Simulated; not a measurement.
Species: the curium ion Cm30+. Configuration: [Kr] 4d10 4f14 5s2 5p4 (the NIST ground configuration). Method: non-relativistic Kohn-Sham, LB94 model potential, spin-polarised, spherical densities, point nucleus; open shells are filled with parallel spins first (spin-orbit coupling, left out, can overturn this in heavy ions); relativity is left out, which matters for an element this heavy; computed with a radial shooting solver on a logarithmic mesh with Libxc functionals.

Unscreened Slater integrals over Kohn-Sham orbitals (eV). They are taken over the spin-up orbitals.

| integral | value |
|---|---|
| F0(5p,5p) | 37.180 |
| F2(5p,5p) | 20.038 |
| F0(5p,5s) | 37.513 |
| G1(5p,5s) | 25.981 |
| F0(5p,4f) | 45.821 |
| F2(5p,4f) | 14.486 |
| G2(5p,4f) | 4.0907 |
| G4(5p,4f) | 3.9352 |
| F0(5s,5s) | 37.861 |
| F0(5s,4f) | 46.425 |
| G3(5s,4f) | 4.1352 |
| F0(4f,4f) | 78.481 |
| F2(4f,4f) | 41.141 |
| F4(4f,4f) | 26.730 |
| F6(4f,4f) | 19.516 |

Derived for the open shells (J is the average intra-shell exchange parameter used in DFT+U). 5p: J = F2/5 = 4.008 eV.

Time and hardware: the calculation behind this took 0.26 s on one thread (processor not recorded).
